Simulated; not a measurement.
Reactions of `BSB(O)Cl`.

Isolated molecules relaxed with PBE0-D4/def2-TZVP; ΔE leaves out vibrations. CBS: MP2 limit from def2 TZ/QZ plus the TZ coupled-cluster correction, frozen cores. This one scheme is used for every species. Functionals use def2-TZVPP. B3LYP here is the variant with VWN-RPA as its local correlation; programs differ in this. One conformer a species, not always the lowest.

```json
{"reaction": "`BSB(O)Cl` + NH₃ → `NB(O)Cl` + `BS`", "CCSD(T)/CBS(def2) (kJ/mol)": "-68"}
{"reaction": "`BSB(O)Cl` + `C=COC=C` → `C=COB(O)Cl` + `BSC=C`", "CCSD(T)/CBS(def2) (kJ/mol)": "-106"}
{"reaction": "`BSB(O)Cl` + `C=CNC` → `BN(C)C=C` + `OB(S)Cl`", "CCSD(T)/CBS(def2) (kJ/mol)": "?"}
{"reaction": "`BSB(O)Cl` + `N=[CH][AlH2]` → `N=CB(O)Cl` + `B[S][AlH2]`", "CCSD(T)/CBS(def2) (kJ/mol)": "?"}
{"reaction": "`BSB(O)Cl` + `COCS` → `COB(O)Cl` + `BSCS`", "CCSD(T)/CBS(def2) (kJ/mol)": "-106"}
{"reaction": "`BSB(O)Cl` + `O=C/C=C\\O` → `O[B-]1(Cl)OC=CC=[O+]1` + `BS`", "CCSD(T)/CBS(def2) (kJ/mol)": "?"}
{"reaction": "`BSB(O)Cl` + `CBCF` → `OB(Cl)CF` + `BSBC`", "CCSD(T)/CBS(def2) (kJ/mol)": "-15"}
{"reaction": "`BSB(O)Cl` + `C=[CH][AlH][F]` → `B[C](=C)[AlH][F]` + `OB(S)Cl`", "CCSD(T)/CBS(def2) (kJ/mol)": "57"}
{"reaction": "`BSB(O)Cl` + `C=C1CO1` → `BC1OC1=C` + `OB(S)Cl`", "CCSD(T)/CBS(def2) (kJ/mol)": "59"}
{"reaction": "`BSB(O)Cl` + `OCF` → `BOCF` + `OB(S)Cl`", "CCSD(T)/CBS(def2) (kJ/mol)": "-59"}
```

**Question.** Fill in the missing values. (Estimate.)

**Answer.** The program gave: `BSB(O)Cl` + `C=CNC` → `BN(C)C=C` + `OB(S)Cl`: -87.2 kJ/mol; `BSB(O)Cl` + `N=[CH][AlH2]` → `N=CB(O)Cl` + `B[S][AlH2]`: -89.6 kJ/mol; `BSB(O)Cl` + `O=C/C=C\O` → `O[B-]1(Cl)OC=CC=[O+]1` + `BS`: -81.9 kJ/mol.

Largest T1 diagnostic: 0.018, for `O=C/C=C\O`.

Wall-clock times of runs on species here (4 to 13 atoms): PBE0-D4/def2-TZVPP single point (27 runs), 0.46 to 4.3 s each; PBE0-D4/def2-TZVP vibrational analysis (24 runs), 7.5 s to 2.8 min each. They ran on 2 to 8 threads of various AMD EPYC, Arm Neoverse and Intel Xeon processors (where recorded). Some hosts were shared, and the program was a development build.
